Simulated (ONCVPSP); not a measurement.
**Transferability test, ONCV potential for tin**

- Element: tin
- Generator: ONCVPSP 4.0.1
- Type: optimised norm-conserving Vanderbilt (ONCV)
- Functional: PBE
- Relativity: scalar-relativistic
- Frozen core: [Ar] 3d10
- Valence charge: 22
- Reference configuration: 4s2 4p6 4d10 5s2 5p2
- Partial waves: 4s+5s: rc 1.40 bohr, ncon 4, nbas 8, qcut 7.3 1/bohr, 2 projectors; 4p+5p: rc 1.20 bohr, ncon 3, nbas 6, qcut 12.1 1/bohr, 2 projectors; 4d: rc 1.35 bohr, ncon 3, nbas 8, qcut 13 1/bohr, 2 projectors, debl 2.1 Ha
- Local potential: polynomial inside 1.05 bohr (lpopt 5, dvloc0 4 Ha)
- Core correction: Teter function, fcfact 4.25, rcfact 1.7

Energies are relative to the spin-unpolarised reference configuration 4s2 4p6 4d10 5s2 5p2; without spin polarisation the order of configurations can differ from experiment. Not all tests gave a result: 1 of 4 tests not solved or not reliable.

```json
{"valence configuration": "4s2 4p6 4d10 5s2 5p1", "charge": "+1", "ΔE all-electron (eV)": "6.875", "error AE − PS (meV)": "-1.5"}
{"valence configuration": "4s2 4p6 4d10 5s2 5p0", "charge": "+2", "ΔE all-electron (eV)": "20.828", "error AE − PS (meV)": "-4.7"}
{"valence configuration": "4s2 4p6 4d10 5s1 5p0", "charge": "+3", "ΔE all-electron (eV)": "51.800", "error AE − PS (meV)": "-13"}
```

Levels in the configuration 4s2 4p6 4d10 5s2 5p0:

```json
{"level": "4s", "all-electron (eV)": "-151.386", "pseudo (eV)": "-151.383"}
{"level": "4p", "all-electron (eV)": "-107.153", "pseudo (eV)": "-107.155"}
{"level": "4d", "all-electron (eV)": "-43.209", "pseudo (eV)": "-43.206"}
{"level": "5s", "all-electron (eV)": "-26.091", "pseudo (eV)": "-26.091"}
```

Time and hardware: the ONCVPSP run behind this took 3.6 s of wall time on one thread (processor not recorded).
